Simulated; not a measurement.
cis-[Cr(CN)2(en)2]+ (C₆H₁₆CrN₆⁺). The state is a quartet with charge 1. Geometry r2SCAN-D4/def2-SVP.

```xyz
29

Cr    0.458   -0.361    0.230
C     2.096    0.070    1.289
N     3.026    0.481    1.869
C     0.774   -2.332    0.152
N     0.801   -3.498    0.053
N     0.240    1.785    0.024
C     1.282    2.231   -0.943
C     1.325    1.251   -2.101
N     1.529   -0.110   -1.552
H    -0.680    2.119   -0.281
H     0.415    2.233    0.929
H     1.095    3.256   -1.302
H     2.244    2.228   -0.408
H     0.368    1.256   -2.651
H     2.114    1.529   -2.818
H     2.505   -0.242   -1.259
H     1.355   -0.838   -2.250
N    -0.636   -0.595    2.000
C    -2.088   -0.649    1.717
C    -2.296   -1.431    0.434
N    -1.473   -0.813   -0.643
H    -0.302   -1.495    2.365
H    -0.408    0.092    2.725
H    -2.654   -1.104    2.547
H    -2.453    0.387    1.605
H    -1.941   -2.466    0.559
H    -3.364   -1.468    0.164
H    -1.980   -0.022   -1.054
H    -1.353   -1.493   -1.400
```

Single mean-field runs in def2-TZVP are fitted with def2-universal-jkfit.

(1) Estimate the α-spin orbital energies around the gap (eV) with PBE-D4/def2-SVP, revPBE-D4/def2-TZVP, PBE0-D4/def2-TZVP, BHLYP-D4/def2-TZVP, CAM-B3LYP-D4/def2-TZVP.

Answers

(1) 
| orbital | PBE-D4/def2-SVP | revPBE-D4/def2-TZVP | PBE0-D4/def2-TZVP | BHLYP-D4/def2-TZVP | CAM-B3LYP-D4/def2-TZVP |
| --- | --- | --- | --- | --- | --- |
| HOMO−13 | -13.06 | -13.11 | -14.66 | -16.21 | -16.16 |
| HOMO−12 | -12.76 | -12.76 | -14.30 | -15.89 | -15.79 |
| HOMO−11 | -12.36 | -12.41 | -14.00 | -15.77 | -15.47 |
| HOMO−10 | -12.21 | -12.31 | -13.95 | -15.68 | -15.43 |
| HOMO−9 | -11.88 | -11.92 | -13.45 | -15.67 | -14.97 |
| HOMO−8 | -11.29 | -11.34 | -13.37 | -15.32 | -14.90 |
| HOMO−7 | -11.01 | -11.05 | -13.04 | -15.30 | -14.62 |
| HOMO−6 | -10.94 | -10.98 | -12.94 | -14.89 | -14.53 |
| HOMO−5 | -10.75 | -10.86 | -12.50 | -14.07 | -14.00 |
| HOMO−4 | -10.48 | -10.62 | -12.35 | -14.00 | -13.87 |
| HOMO−3 | -10.33 | -10.43 | -11.93 | -13.21 | -13.35 |
| HOMO−2 | -9.61 | -9.59 | -11.78 | -13.18 | -13.23 |
| HOMO−1 | -9.60 | -9.59 | -11.78 | -13.12 | -13.22 |
| HOMO | -9.42 | -9.43 | -11.58 | -13.09 | -13.04 |
| LUMO | -6.18 | -6.17 | -5.09 | -3.69 | -3.96 |
| LUMO+1 | -5.76 | -5.79 | -4.83 | -3.55 | -3.72 |
| LUMO+2 | -4.73 | -4.91 | -4.23 | -3.49 | -3.48 |
| LUMO+3 | -3.81 | -4.11 | -3.36 | -2.66 | -2.55 |
| LUMO+4 | -3.39 | -3.71 | -2.97 | -2.31 | -2.21 |
| LUMO+5 | -3.24 | -3.56 | -2.73 | -1.99 | -1.88 |
| β HOMO | -10.18 | -10.29 | -11.75 | -12.90 | -13.16 |
| β LUMO | -6.91 | -6.85 | -5.47 | -4.12 | -4.47 |

Wall-clock times with 29 atoms in the input: PBE-D4/def2-SVP single point, 8 s; PBE0-D4/def2-TZVP single point, 11 s; revPBE-D4/def2-TZVP single point, 17 s; BHLYP-D4/def2-TZVP single point, 17 s; CAM-B3LYP-D4/def2-TZVP single point, 18 s. They ran on one NVIDIA H100 GPU, with 2 threads of AMD EPYC 7R13. Launch command: `dft run in.yaml --threads 2 --pin off --events-out ev --progress --plain --max-ram 32768MiB --backend cuda --devices 0, --max-vram 18GiB`. Each time covers all that its run computed. The hosts and some GPUs were shared, so the times are rough. The program was a development build.
